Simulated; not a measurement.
Species: neutral astatine. Configuration: [Hg] 6p5 (the NIST ground configuration). Method: Dirac Kohn-Sham, relativistic LDA (MacDonald-Vosko exchange, VWN5 correlation), spin-unpolarised, spherical densities, finite nucleus; open shells fill j = l - 1/2 first; Fermi nuclear charge, rms radius 5.5391 fm; computed with a radial shooting solver on a logarithmic mesh with Libxc functionals.

Unscreened Slater integrals over Kohn-Sham orbitals (cm^-1). Large and small components are both included. Empty in this configuration: 7s1/2.

F0(6p3/2,6p3/2): 71806
F2(6p3/2,6p3/2): 38124
F0(6p3/2,6p1/2): 76840
G2(6p3/2,6p1/2): 39212
F0(6p3/2,6s1/2): 82234
G1(6p3/2,6s1/2): 46311
F0(6p3/2,5d5/2): 90370
F2(6p3/2,5d5/2): 26086
G1(6p3/2,5d5/2): 8507.6
G3(6p3/2,5d5/2): 7531.5
F0(6p3/2,7s1/2): 37768
G1(6p3/2,7s1/2): 4793.8
F0(6p1/2,6p1/2): 83380
F0(6p1/2,6s1/2): 90738
G1(6p1/2,6s1/2): 59885
F0(6p1/2,5d5/2): 102830
G3(6p1/2,5d5/2): 12444
F0(6p1/2,7s1/2): 38306
G1(6p1/2,7s1/2): 2683.9
F0(6s1/2,6s1/2): 100840
F0(6s1/2,5d5/2): 119770
G2(6s1/2,5d5/2): 23798
F0(6s1/2,7s1/2): 38859
G0(6s1/2,7s1/2): 1253.8
F0(5d5/2,5d5/2): 173370
F2(5d5/2,5d5/2): 91078
F4(5d5/2,5d5/2): 61221
F0(5d5/2,7s1/2): 39926
G2(5d5/2,7s1/2): 1096.4
F0(7s1/2,7s1/2): 29940

The calculation behind this needed 0.17 s of wall time on one thread (processor not recorded).
